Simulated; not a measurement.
Species: Th LXXXII. Configuration: [He] 2s2 2p5. Method: Dirac Kohn-Sham, relativistic LDA (MacDonald-Vosko exchange, VWN5 correlation), spin-unpolarised, spherical densities, finite nucleus; open shells fill j = l - 1/2 first; Fermi nuclear charge, rms radius 5.7848 fm; computed with a radial shooting solver on a logarithmic mesh with Libxc functionals.

Normalised radial functions P(r) = r R(r) (large component), r in bohr:

r          2p1/2   2p3/2
0.00156   0.2636  0.0467
0.001875  0.3164  0.0652
0.002254  0.3813  0.0907
0.002731  0.4654  0.1277
0.003283  0.5653  0.1764
0.003946  0.6888  0.2426
0.004781  0.8485  0.3361
0.005747  1.0369  0.4560
0.006908  1.2660  0.6135
0.00837   1.5540  0.8270
0.01006   1.8800  1.0873
0.01219   2.2715  1.4238
0.01465   2.6874  1.8104
0.01761   3.1250  2.2531
0.02134   3.5713  2.7543
0.02565   3.9418  3.2351
0.03083   4.1980  3.6616
0.03736   4.2771  3.9738
0.04491   4.1203  4.0701
0.05398   3.7161  3.9104
0.06541   3.0636  3.4553
0.07862   2.3058  2.7923
0.09526   1.5118  1.9848
0.1145    0.8720  1.2471
0.1376    0.4234  0.6663
0.1668    0.1596  0.2812
0.2005    0.0485  0.0967

2p1/2: eigenvalue -27801 eV, 0 radial nodes, <r> = 0.0467 bohr, 90 % of the charge inside 0.0786 bohr. 2p3/2: eigenvalue -24264 eV, 0 radial nodes, <r> = 0.0561 bohr, 90 % of the charge inside 0.0908 bohr.

Time and hardware: the run behind this took 0.04 s of wall time on one thread (processor not recorded).
